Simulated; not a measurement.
Reaction (redistribution): `O=C[SiH](O)Cl` + `O[SiH](F)[SeH]` → `O[Si@H](Cl)[Si@@H](O)F` + `O=C[SeH]`

Computed with an electronic-structure code on PBE0-D4/def2-TZVP structures; ΔE is electronic, products minus reactants. CBS: MP2 limit from def2 TZ/QZ plus the TZ coupled-cluster correction, frozen cores. DFT in def2-TZVPP. B3LYP here is the variant with VWN-RPA as its local correlation; programs differ in this. HSE06 is defined as in plane-wave codes. For Se outer-core shells are correlated without core-valence functions, which leaves a few kJ/mol of doubt a bond. Scalar relativity is left out up to krypton. One conformer a species, not always the lowest.

`O=C[SiH](O)Cl`:

Z-matrix (Å, degrees):
```
Si
C 1 1.921
Cl 1 2.050 2 105.5
O 1 1.624 2 105.0 3 120.1
H 1 1.476 2 115.4 3 -118.3
O 2 1.208 1 117.3 3 -113.9
H 2 1.112 1 122.9 3 63.8
H 4 0.964 1 113.7 2 -15.4
```

`O[SiH](F)[SeH]`:

Z-matrix (Å, degrees):
```
Si
F 1 1.593
Se 1 2.267 2 103.3
O 1 1.626 2 111.6 3 121.4
H 1 1.471 2 108.6 3 -122.2
H 3 1.470 1 91.2 2 177.2
H 4 0.960 1 118.0 2 -73.2
```

`O[Si@H](Cl)[Si@@H](O)F`:

Z-matrix (Å, degrees):
```
Si
F 1 1.600
Si 1 2.354 2 107.3
O 1 1.635 2 111.3 3 118.1
H 1 1.480 2 107.6 3 -126.2
O 3 1.638 1 113.7 2 -158.6
Cl 3 2.078 1 102.0 2 82.3
H 3 1.478 1 117.4 2 -34.8
H 4 0.961 1 116.8 2 -75.6
H 6 0.959 3 118.7 1 -50.5
```

`O=C[SeH]`:

Cartesian coordinates in Å:
```
O 1.070 1.267 -0.643
C 0.196 0.544 -0.287
Se 0.521 -1.121 0.628
H -0.878 0.749 -0.443
H -0.909 -1.438 0.744
```

```tsv
level	ΔE (kJ/mol)	difference from CCSD(T)/CBS
PBE-D4	46.1	-31.6
BLYP-D4	48.8	-28.9
r2SCAN-D4	59.3	-18.4
r2SCANh-D4	63.7	-14.0
HSE06-D4	60.4	-17.3
BHLYP-D4	75.4	-2.3
B2PLYP	68.7	-9.0
revPBE	45.8	-31.9
r2SCAN	59.7	-18.0
B3LYP	62.1	-15.6
r2SCANh	64.2	-13.5
BHLYP	77.1	-0.6
CCSD/def2-SVP	81.2	3.5
HF/def2-TZVPP	90.6	12.9
SCS-MP2/def2-TZVPP	77.8	0.1
MP2/def2-QZVPP	80.0	2.3
CCSD(T)/CBS	77.7	0
```

Largest T1 diagnostic among the species: 0.015.

Leaving LDA and LC-ωPBE aside and taking each functional with its dispersion term where it has one, the values, not all of them listed here, spread over 33.5 kJ/mol, from revPBE-D4 to ωB97M-V. LDA lies +3.1 kJ/mol from PBE without D4. In def2-TZVPP, CCSD(T) changes the Hartree–Fock value by −16.4 kJ/mol (the triples alone add −4.3 kJ/mol) and MP2 changes it by −12.6 kJ/mol. From r2SCAN to r2SCAN0 (25 % exact exchange), in def2-TZVPP and without D4, ΔE moves by +10.6 kJ/mol.

CCSD(T)/CBS has its own doubt, a few kJ/mol and more with outer-core shells, so smaller differences from it don't rank the levels.

Wall-clock times of runs on species here (5 to 10 atoms): BLYP-D4/def2-TZVPP single point (4 runs), 1.3 to 3.2 s each; LC-wPBE/def2-TZVPP single point (4 runs), 1.8 to 4.1 s each; CCSD(T)/def2-SVP single point (4 runs), 2.9 to 10 s each; r2SCANh-D4/def2-TZVPP single point (4 runs), 3.1 to 9.5 s each; MP2/def2-QZVPP single point (4 runs), 13 to 32 s each; PBE0-D4/def2-TZVP vibrational analysis (4 runs), 67 s to 3.6 min each. They ran on 2 to 4 threads of various Arm Neoverse and Intel Xeon processors. The hosts were shared with other jobs. The program was a development build.
